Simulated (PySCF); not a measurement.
C$_{3}$H$_{7}$O, charge -1, singlet, at a GFN2-xTB geometry (a state made from the parent by changing its charge) (in this run its highest filled SCF level lies above zero, so its values depend strongly on the basis, on diffuse functions most of all), with bond 9-3 at 2.0 times its length. Base run: PBE0/6-31G (PySCF).

PySCF was given this input:
```python
from pyscf import gto, scf, dft

mol = gto.M(
    atom='''
C    -1.12756485   -0.86254640   -0.00779438
C    -0.07437412    0.29509857   -0.23654507
C     1.33993498   -0.41286726   -0.22263065
O    -0.18679928    1.30115493    0.57799842
H    -0.98941245   -1.28728552    0.98628130
H    -1.02648925   -1.65506640   -0.75421189
H    -2.13317199   -0.44792335   -0.06537123
H    -0.22350034    0.57876120   -1.35559147
H     1.71540642   -1.24427330    1.75688663
H     1.39943842   -1.21296341   -0.96542862
H     2.11188314    0.32569888   -0.43497280
''',
    basis='6-31g',
    charge=-1,
    verbose=4,
)

mf = dft.RKS(mol)
mf.xc = 'pbe0'
mf.kernel()
```

Variants of this job, named by their change:

```tsv
change	ΔE vs base (mEh)	SCF cycles	outcome
base	0.000	13	converged
level_shift = 0.3 (with mf.max_cycle = 100)	0.000	27	converged
diis_space = 2	-	50	not converged
diis = off; damp = 0.3 (with mf.diis_start_cycle = 200; with mf.max_cycle = 150)	-	150	not converged
diis_space = 4	0.000	16	converged
diis = off; damp = 0.6 (with mf.diis_start_cycle = 200; with mf.max_cycle = 150)	0.000	21	converged
solver = newton	0.000	-	converged
level_shift = 1.0 (with mf.max_cycle = 100)	0.000	81	converged
DIIS = ADIIS	0.000	27	converged
level_shift = 0.1 (with mf.max_cycle = 100)	0.000	17	converged
init_guess = 1e	0.000	17	converged
diis = off (with mf.max_cycle = 100)	-	100	not converged
conv_tol = 1e-11	0.000	15	converged
```
